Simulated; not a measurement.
`c1c[se]c(-c2ccc(-c3ccc(-c4ccc(-c5ccc(-c6ccc(-c7ccc(-c8ccc[se]8)[se]7)[se]6)[se]5)[se]4)[se]3)[se]2)c1`. Charge 0, multiplicity 1. Geometry r2SCAN-D4/def2-SVP.

```xyz
58

C    -4.534   -9.793   10.160
C    -4.103   -9.161   11.301
Se   -3.270   -7.546   10.909
C    -3.588   -7.898    9.083
C    -3.179   -6.997    8.038
C    -3.362   -7.146    6.669
C    -2.859   -6.105    5.861
C    -2.241   -5.055    6.529
C    -1.641   -3.873    5.994
C    -1.027   -2.823    6.669
C    -0.521   -1.781    5.869
C    -0.697   -1.925    4.496
C    -0.284   -1.023    3.463
C     0.394    0.184    3.613
C     0.680    0.882    2.425
C     0.254    0.284    1.243
C     0.398    0.746   -0.101
C    -0.027    0.144   -1.281
C     0.259    0.842   -2.469
C     0.932    2.050   -2.323
C     1.354    2.968   -3.333
C     2.026    4.177   -3.190
C     2.310    4.872   -4.382
C     1.886    4.267   -5.559
C     2.029    4.723   -6.907
C     1.605    4.117   -8.082
C     1.890    4.813   -9.275
C     2.561    6.019   -9.133
C     2.984    6.941  -10.149
C     3.655    8.145  -10.007
C     3.939    8.839  -11.213
C     3.505    8.215  -12.356
Se    2.659    6.602  -11.980
Se    2.892    6.358   -7.305
Se    1.023    2.631   -5.165
Se    1.261    2.383   -0.491
Se   -0.621   -1.345    1.635
Se   -1.598   -3.544    4.133
Se   -2.270   -5.383    8.390
C    -4.254   -9.108    8.947
H    -5.053  -10.754   10.188
H    -4.205   -9.497   12.332
H    -3.867   -8.018    6.248
H    -2.947   -6.116    4.770
H    -0.946   -2.815    7.760
H    -0.022   -0.908    6.296
H     0.686    0.561    4.596
H     1.208    1.840    2.422
H    -0.552   -0.816   -1.277
H    -0.029    0.464   -3.455
H     2.313    4.560   -2.207
H     2.834    5.833   -4.389
H     1.081    3.157   -8.075
H     1.604    4.429  -10.259
H     3.944    8.529   -9.024
H     4.462    9.798  -11.235
H     3.610    8.558  -13.386
H    -4.541   -9.502    7.970
```

Single mean-field runs in def2-SVP are fitted with def2-universal-jkfit.

Estimate the orbital energies around the gap (eV) with PBE-D4/def2-SVP, r2SCAN-D4/def2-SVP, PBE0-D4/def2-SVP.


```tsv
orbital	PBE-D4/def2-SVP	r2SCAN-D4/def2-SVP	PBE0-D4/def2-SVP
HOMO−9	-6.15	-6.47	-7.25
HOMO−8	-6.12	-6.43	-7.21
HOMO−7	-6.01	-6.32	-7.10
HOMO−6	-5.99	-6.29	-7.07
HOMO−5	-5.93	-6.23	-7.01
HOMO−4	-5.90	-6.21	-6.98
HOMO−3	-5.63	-5.91	-6.67
HOMO−2	-5.19	-5.42	-6.11
HOMO−1	-4.71	-4.91	-5.52
HOMO	-4.31	-4.48	-5.02
LUMO	-3.10	-3.18	-2.69
LUMO+1	-2.69	-2.75	-2.19
LUMO+2	-2.24	-2.26	-1.64
LUMO+3	-1.79	-1.78	-1.10
LUMO+4	-1.76	-1.66	-0.93
LUMO+5	-1.56	-1.46	-0.71
```

Wall time of the runs with 58 atoms in the input: r2SCAN-D4/def2-SVP single point, 4.7 s; PBE-D4/def2-SVP single point, 5.5 s; PBE0-D4/def2-SVP single point, 6.5 s. They ran on one NVIDIA H100 GPU, with 4 threads of AMD EPYC 7R13. Launch command: `dft run in.yaml --threads 4 --pin off --events-out ev --progress --plain --max-ram 46080MiB --backend cuda --devices 0, --max-vram 37GiB`. Each time covers all that its run computed. The hosts and some GPUs were shared with other jobs. The program was a development build.
